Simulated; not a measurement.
`CC(C)(C)[O][Ge][O]C(C)(C)C`. Charge 0, multiplicity 1. Geometry: relaxed with PBE0-D4/def2-TZVP. It is one conformer, not always the lowest.

```xyz
29

C     0.498    0.088   -3.511
C     0.295   -1.009   -2.475
C     1.548   -1.870   -2.374
C    -0.903   -1.872   -2.847
O    -0.021   -0.361   -1.252
Ge    0.774   -0.535    0.333
O    -0.351    0.621    1.091
C    -0.383    1.070    2.437
C    -1.782    0.778    2.964
C    -0.131    2.572    2.411
C     0.658    0.380    3.309
H     0.681   -0.336   -4.502
H     1.352    0.713   -3.238
H    -0.388    0.723   -3.559
H     1.764   -2.336   -3.338
H     1.425   -2.667   -1.635
H     2.417   -1.269   -2.089
H    -0.759   -2.346   -3.822
H    -1.053   -2.655   -2.100
H    -1.806   -1.259   -2.885
H    -1.906    1.160    3.981
H    -1.966   -0.299    2.973
H    -2.527    1.246    2.319
H     0.869    2.782    2.025
H    -0.858    3.060    1.759
H    -0.213    3.001    3.413
H     0.503   -0.703    3.327
H     1.672    0.575    2.947
H     0.592    0.746    4.336
```

Problem. What is the dipole moment at r2SCAN/def2-TZVPP? (Best estimate.)

Solution. The program gave: 1.13 D, with components (0.88, -0.61, 0.38) D in this frame, pointing from negative to positive charge.

Problem. And with PBE, B3LYP, ωB97M-V? (Estimate.)

Solution. The program gave: PBE 1.12 D, B3LYP 1.39 D, ωB97M-V 1.44 D.

Problem. Give the Mulliken charges with r2SCAN, B3LYP, ωB97M-V in def2-TZVPP. (Best estimate.)

Solution. The calculation gave: 
```csv
atom,r2SCAN,B3LYP,ωB97M-V
C1,-0.16,-0.25,-0.28
C2,0.35,0.30,0.11
C3,-0.20,-0.30,-0.36
C4,-0.17,-0.25,-0.28
O5,-0.39,-0.39,-0.37
Ge6,0.31,0.37,0.40
O7,-0.39,-0.39,-0.37
C8,0.35,0.30,0.11
C9,-0.16,-0.25,-0.28
C10,-0.17,-0.25,-0.28
C11,-0.20,-0.30,-0.36
H12,0.04,0.07,0.09
H13,0.04,0.07,0.10
H14,0.05,0.09,0.12
H15,0.04,0.08,0.11
H16,0.06,0.09,0.12
H17,0.06,0.09,0.12
H18,0.04,0.07,0.09
H19,0.04,0.07,0.10
H20,0.05,0.09,0.12
H21,0.04,0.07,0.09
H22,0.04,0.07,0.10
H23,0.05,0.09,0.12
H24,0.04,0.07,0.10
H25,0.05,0.09,0.12
H26,0.04,0.07,0.09
H27,0.06,0.09,0.12
H28,0.06,0.09,0.12
H29,0.04,0.08,0.11
```

B3LYP here is the variant with VWN-RPA as its local correlation; programs differ in this.

Wall-clock times of runs on this molecule (29 atoms): PBE0-D4/def2-TZVPP single point, 2.6 s; B97M-V/def2-TZVPP single point, 3.5 s; wB97M-V/def2-TZVPP single point, 4.3 s; PBE0-D4/def2-TZVP relaxation, 22 s. They ran on one NVIDIA H100 GPU, with 11 threads of AMD EPYC 7R13. The hosts were shared, so the times are rough. The program was a development build.
